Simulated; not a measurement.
The numbers below are computed, except where a source is named.
Question: These are the eigenvalues of the occupied orbitals of an atom or ion with whole-number occupations (hartree). Level of theory: scalar-relativistic Kohn-Sham, r2SCAN, spin-polarised, spherical densities, finite nucleus; meta-GGA in the generalised Kohn-Sham scheme; Fermi nuclear charge, rms radius of each element as measured or else 0.836 A^(1/3) + 0.57 fm (a radial shooting solver on a logarithmic mesh with Libxc functionals).

| orbital | eigenvalue |
|---|---|
| 1s | -5800.058 |
| 2s | -1141.846 |
| 2p | -899.7419 |
| 3s | -300.3899 |
| 3p | -234.8004 |
| 3d | -188.3713 |
| 4s | -82.71038 |
| 4p | -61.35827 |
| 4d | -43.57463 |
| 4f | -26.09020 |
| 5s | -20.15380 |
| 5p | -13.27244 |
| 5d | -7.04944 |
| 6s | -3.59124 |
| 6p | -1.94556 |
| 5f | -1.35436 |
| 7s | -0.74836 |

Which element is it, and in what charge state? The configuration may be excited. Open shells, if any, are filled with parallel spins first.

Answer: Z = 104, rutherfordium, charge +2: Rf2+ in [Rn] 5f14 7s2. The list shows which subshells hold electrons but not how many an open one holds; the 1s level, -5800.1 hartree, gives Z - s = 107.7 by -(Z - s)^2/2, which with screening and relativity narrows Z to a few neighbours, and the depths of the outer levels then fix element, charge and occupations together.

Timing: the calculation behind this took 0.29 s on one thread (processor not recorded).
